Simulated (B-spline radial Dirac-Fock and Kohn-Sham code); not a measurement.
**What relativity does to the binding energies of At⁷⁵⁺**

System: At⁷⁵⁺, [He] 2s2 2p6.

Both columns are ΔSCF binding energies of the configuration average from a radial atomic solver: non-relativistic Hartree-Fock with a point nucleus, and Dirac-Fock with a finite nucleus and the Coulomb interaction alone, averaged over the two j levels with weights 2j+1.

| shell | Hartree-Fock (eV) | Dirac-Fock (eV) | shift (eV) | shift (%) |
| --- | --- | --- | --- | --- |
| 1s | 92842.0 | 103763.4 | +10921.32 | +11.76 |
| 2s | 21354.3 | 24548.1 | +3193.83 | +14.96 |
| 2p | 20908.5 | 22152.0 | +1243.51 | +5.95 |

Relativity binds 1s, 2s, 2p more strongly, among those listed most of all 2s in relative terms.

Values without a named source are computed, but for edge energies of neutral atoms, which are taken from tables.
